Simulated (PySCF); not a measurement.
# Calibrating a computed vertical ionisation energy

These are calculated values, ωB97X-D3(BJ)/ma-def2-TZVP in PySCF (grid level 2) at geometries from PBE0-D3(BJ)/def2-SVP. The prefix ma- adds one diffuse s and one diffuse p function on all atoms but H.

```json
{"molecule": "`Brc1ccc(Br)cc1` (C6H4Br2)", "computed / eV": "8.98", "measured / eV": "8.91"}
{"molecule": "3-bromo-1-methyl-1H-1,2,4-triazole, `Cn1cnc(Br)n1` (C3H4BrN3)", "computed / eV": "9.53", "measured / eV": "9.55"}
{"molecule": "2-bromopropene, `C=C(C)Br` (C3H5Br)", "computed / eV": "9.53", "measured / eV": "9.58"}
{"molecule": "`C=CBr` (C2H3Br)", "computed / eV": "9.86", "measured / eV": "?"}
{"molecule": "`FC(F)=C(F)Cl` (C2ClF3)", "computed / eV": "9.96", "measured / eV": "10.26"}
{"molecule": "3-bromopropyne, `C#CCBr` (C3H3Br)", "computed / eV": "10.52", "measured / eV": "10.45"}
{"molecule": "1,1,1-trichlorotrifluoroethane, `FC(F)(F)C(Cl)(Cl)Cl` (C2Cl3F3)", "computed / eV": "11.89", "measured / eV": "11.80"}
{"molecule": "`FC(F)(F)C(F)(F)Cl` (C2ClF5)", "computed / eV": "12.95", "measured / eV": "12.96"}
```

Task: Fit a straight line to the complete rows and predict the measured value of vinyl bromide, `C=CBr` (C2H3Br).

Result: measured = 0.209 + 0.9821·computed (7 points, rms 0.12 eV, correlation 0.996). At 9.86 this gives 9.89 eV; the measured value is 9.90 eV, so the fit is off by 0.01.

Measured values: NIST Chemistry WebBook, evaluated or the median of agreeing entries.

(vinyl bromide) Structures, frequencies and single points took 2.6 min of wall time on 1 thread of Arm Neoverse V1 (shared host), launched as `OMP_NUM_THREADS=1 python redox_run.py task.json out`.
